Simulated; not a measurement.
The polonium ion Po30+, 54 electrons, occupied as [Kr] 4d10 4f8.

Method: scalar-relativistic Kohn-Sham, LDA (Slater exchange, VWN5 correlation), spin-polarised, spherical densities, finite nucleus; open shells are filled with parallel spins first (spin-orbit coupling, left out, can overturn this in heavy ions); Fermi nuclear charge, rms radius 5.5628 fm; computed with a radial shooting solver on a logarithmic mesh with Libxc functionals.

Energy parts (hartree):
part                       energy
total                 -21732.5453
kinetic                24767.9703
electron-nucleus      -52375.7343
Hartree                 6226.8853
exchange-correlation    -351.6665

Orbitals (lengths in bohr, moments of r in powers of bohr; r(max) is where P^2 peaks):
| orbital | occ. | eigenvalue (hartree) | <r> | <r^2> | r(max) |
|---|---|---|---|---|---|
| 1s down | 1 | -3459.660 | 0.01555 | 0.0003360 | 0.009489 |
| 1s up | 1 | -3459.660 | 0.01555 | 0.0003360 | 0.009489 |
| 2s up | 1 | -654.5672 | 0.06543 | 0.005080 | 0.05529 |
| 2s down | 1 | -654.5512 | 0.06542 | 0.005079 | 0.05529 |
| 2p up | 3 | -564.2174 | 0.05968 | 0.004360 | 0.04623 |
| 2p down | 3 | -564.2044 | 0.05968 | 0.004359 | 0.04623 |
| 3s up | 1 | -186.3581 | 0.1686 | 0.03250 | 0.1559 |
| 3s down | 1 | -186.0892 | 0.1684 | 0.03245 | 0.1558 |
| 3p up | 3 | -160.5958 | 0.1707 | 0.03380 | 0.1564 |
| 3p down | 3 | -160.3211 | 0.1706 | 0.03373 | 0.1563 |
| 3d up | 5 | -135.0951 | 0.1547 | 0.02796 | 0.1274 |
| 3d down | 5 | -134.8791 | 0.1545 | 0.02788 | 0.1272 |
| 4s up | 1 | -69.07466 | 0.3598 | 0.1457 | 0.3446 |
| 4s down | 1 | -68.68672 | 0.3602 | 0.1461 | 0.3447 |
| 4p up | 3 | -60.28404 | 0.3797 | 0.1633 | 0.3621 |
| 4p down | 3 | -59.91660 | 0.3803 | 0.1638 | 0.3623 |
| 4d up | 5 | -50.52050 | 0.3881 | 0.1726 | 0.3626 |
| 4d down | 5 | -50.15942 | 0.3890 | 0.1734 | 0.3630 |
| 4f up | 7 | -40.13589 | 0.3744 | 0.1613 | 0.3117 |
| 4f down | 1 | -39.73420 | 0.3758 | 0.1627 | 0.3124 |

The highest occupied level is 4f down at -1081.2 eV. For comparison, the ionisation energy in NIST's Atomic Spectra Database is 1120 eV (theoretical). In exact Kohn-Sham theory the highest level is minus the ionisation energy; the functional's error, spin-orbit coupling or QED terms that a run lacks, the filling of open shells and the uncertainty of a tabulated value can all part the two. Spin moment in Bohr magnetons: 6. The density falls to 0.001 e/bohr^3 at r = 1.17 bohr. The electron density at the nucleus is 3.469e+06 e/bohr^3 (large components only).

The run behind this took 0.19 s (wall time) on one thread (processor not recorded).
